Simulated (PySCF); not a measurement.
Precursor series Zr N(CH3)2-Br. Gas-phase values, no solvent. One relaxed conformer stands for each flexible species; it need not be the lowest.

Method: TPSSh-D3(BJ)/def2-TZVP // PBE-D3(BJ)/def2-SVP in PySCF 2.14.0. All candidates: neutral, multiplicity 1. 

| Quantity | Result |
|---|---|
| HOMO–LUMO gap | 5.05 eV |
| HOMO | -5.82 eV |
| LUMO | -0.77 eV |

Name which member has these values.
(A) [Zr(N(CH3)2)3(Br)]
(B) [Zr(Br)4]
(C) [Zr(N(CH3)2)(Br)3]

A, [Zr(N(CH3)2)3(Br)]. The others give [Zr(Br)4]: 4.95 eV, -8.27 eV, -3.32 eV; [Zr(N(CH3)2)(Br)3]: 4.05 eV, -6.74 eV, -2.69 eV
